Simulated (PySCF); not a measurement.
**Ionisation energy of Rn by level of theory**

Rn [Rn] (1S) → Rn⁺ [Xe] 4f14 5d10 6s2 6p5 (2P), as a difference of total energies. Calculation: PySCF 2.14, in x2c-TZVPPall; the spin-free X2C one-electron Hamiltonian (Gaussian nucleus). Correlated levels: valence: [Xe] 4f14 5d10 frozen; valence and next inner shell: [Kr] 4d10 4f14 frozen. The calculations carry no spin-orbit coupling.

Order these methods by the ionisation energy they give, lowest first.
A. SCS-MP2 (valence)
B. TPSSh
C. UHF
D. LDA

C (10.773 eV), A (11.444 eV), B (11.670 eV), D (11.940 eV).

A first-order spin-orbit estimate (lowest level to lowest level, LS coupling) adds -1.121 eV.

Errors of the correlated levels include the incompleteness of this basis and the frozen core.

For comparison: 10.748 eV (measured; NIST Atomic Spectra Database, ionization energies).
